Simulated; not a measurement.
Program: an electronic-structure code. Geometries: PBE0-D4/def2-TZVP. ΔE: electronic, gas phase. CBS: MP2 limit from def2 TZ/QZ plus the TZ coupled-cluster correction, frozen cores. This one scheme is used for every species. DFT in def2-TZVPP. For Mg outer-core shells are correlated without core-valence functions, which leaves a few kJ/mol of doubt a bond. Each species was taken in one conformer, which may not be the lowest.

Consider the ligand exchange at a Mg–O bond: `C[S][Mg][O][SiH3]` + CH₃SH → `C[S][Mg][S]C` + `O[SiH3]`.

`C[S][Mg][O][SiH3]`:

Cartesian coordinates in Å:
```
C 1.735 -2.411 -1.191
S 2.320 -1.380 0.200
Mg 0.624 0.105 0.516
O -0.715 1.267 0.756
Si -1.916 2.319 0.981
H 0.818 -2.947 -0.945
H 2.515 -3.146 -1.387
H 1.585 -1.826 -2.098
H -2.165 3.130 -0.247
H -3.191 1.622 1.324
H -1.609 3.267 2.092
```

CH₃SH:

```xyz
6

C     0.043    0.417    0.257
S     0.052   -0.595   -1.239
H    -0.935    0.416    0.735
H     0.272    1.433   -0.064
H     0.809    0.095    0.962
H    -0.240   -1.765   -0.650
```

`C[S][Mg][S]C`:

Cartesian coordinates in Å:
```
C -2.033 -2.215 -0.056
S -0.888 -1.850 -1.433
Mg 0.729 -0.565 -0.456
S 2.335 0.727 0.530
C 1.752 2.433 0.232
H -1.548 -2.785 0.736
H -2.839 -2.823 -0.467
H -2.472 -1.309 0.361
H 0.782 2.620 0.692
H 2.480 3.102 0.692
H 1.702 2.666 -0.832
```

`O[SiH3]`:

```xyz
6

O    -0.794   -0.850   -0.538
Si    0.321    0.231    0.013
H    -1.537   -1.055    0.030
H    -0.289    1.563    0.279
H     1.337    0.348   -1.057
H     0.964   -0.236    1.272
```

Q: Is it downhill or uphill in electronic energy at CCSD(T)/CBS, and by how much? (An estimate is asked.)

A: the program gave: Uphill: ΔE = +44.6 kJ/mol.

Q: What do these levels give: r2SCAN-D4, r2SCAN0-D4, r2SCAN0, LC-ωPBE, HF/def2-QZVPP, MP2/CBS(def2)? (An estimate is asked.)

A: Computed: r2SCAN-D4 39.5, r2SCAN0-D4 38.6, r2SCAN0 38.8, LC-ωPBE 42.4, HF/def2-QZVPP 48.9, MP2/CBS(def2) 44.3 kJ/mol.

Largest T1 diagnostic among the species: 0.011.

At CCSD(T), def2-SVP lies +10.9 kJ/mol from the extrapolated value and def2-TZVPP −1.1 kJ/mol. Leaving LDA and LC-ωPBE aside and taking each functional with its dispersion term where it has one, the values, not all of them listed here, spread over 15.4 kJ/mol, from PBE-D4 to CAM-B3LYP-D4.

Wall times of runs on species here (6 to 11 atoms): PBE-D4/def2-TZVPP single point (4 runs), 0.4 to 4.2 s each on 2 to 4 threads; r2SCAN-D4/def2-TZVPP single point (4 runs), 0.65 to 7.5 s each on 2 to 4 threads; CCSD(T)/def2-TZVPP single point (4 runs), 1.4 to 58 s each on 2 to 4 threads, plus one NVIDIA H100 GPU for one of the runs; PBE0-D4/def2-TZVP vibrational analysis (4 runs), 7.5 to 94 s each on 2 to 4 threads, plus one NVIDIA H100 GPU for one of the runs. They ran on AMD EPYC 7R13 or Intel Xeon 6975P-C (where recorded). Some hosts and some GPUs were shared, and the program was a development build.
